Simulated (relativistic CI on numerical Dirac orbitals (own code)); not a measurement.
# At⁶⁴⁺: q coefficients and field-shift factors

Calculated at this level of theory: Dirac-Coulomb-Breit CI, separate exchange-only KLI orbitals for each configuration, derivatives by finite differences, unscaled Slater integrals, QED left out (own radial code, finite nucleus).

Configuration list (outside the closed core [Ne]): 3s2 3p6 3d3, 3s2 3p5 3d4, 3s 3p6 3d4, 3p6 3d5, 3s2 3p6 3d2 4s, 3s2 3p6 3d2 4p, 3s2 3p6 3d2 4d, 3s2 3p5 3d3 4s. Levels of other configurations are missing.

With x = (α/α₀)² − 1 an excitation energy changes as ω = ω₀ + qx; K = 2q/ω₀ is the relative enhancement. Terms are leading LS components, so labels can repeat. The field-shift factor is F = δν/δ⟨r²⟩ for the transition from the lowest level.

Lowest level 3s2 3p6 3d3 2D_3/2.

| Level | ω₀ (cm⁻¹) | q (cm⁻¹) | K | F (GHz/fm²) |
| --- | --- | --- | --- | --- |
| 3s2 3p6 3d3 4F_5/2 | 1057247 | 1.173e+06 | 2.22 | 53.5 |
| 3s2 3p6 3d3 4P_3/2 | 1117635 | 1.17e+06 | 2.09 | 53.4 |
| 3s2 3p6 3d3 2H_9/2 | 1146684 | 1.15e+06 | 2.01 | 54.5 |
| 3s2 3p6 3d3 2G_7/2 | 1155957 | 1.166e+06 | 2.02 | 54 |
| 3s2 3p6 3d3 4P_1/2 | 1171827 | 1.169e+06 | 2 | 52.7 |
| 3s2 3p6 3d3 2D_5/2 | 1415230 | 1.196e+06 | 1.69 | 55.8 |
| 3s2 3p6 3d3 4F_7/2 | 2197274 | 2.339e+06 | 2.13 | 108 |
| 3s2 3p6 3d3 4F_9/2 | 2242776 | 2.335e+06 | 2.08 | 108 |
| 3s2 3p6 3d3 4P_3/2 | 2301369 | 2.352e+06 | 2.04 | 107 |
| 3s2 3p6 3d3 2H_11/2 | 2330626 | 2.322e+06 | 1.99 | 110 |
| 3s2 3p6 3d3 2P_1/2 | 2330728 | 2.35e+06 | 2.02 | 107 |
| 3s2 3p6 3d3 4P_5/2 | 2337330 | 2.338e+06 | 2 | 105 |
| 3s2 3p6 3d3 2F_7/2 | 2428906 | 2.333e+06 | 1.92 | 107 |

At this charge energies of transitions that change n are usually good to better than 1 %, and those within a shell (Δn = 0) to a few per cent.
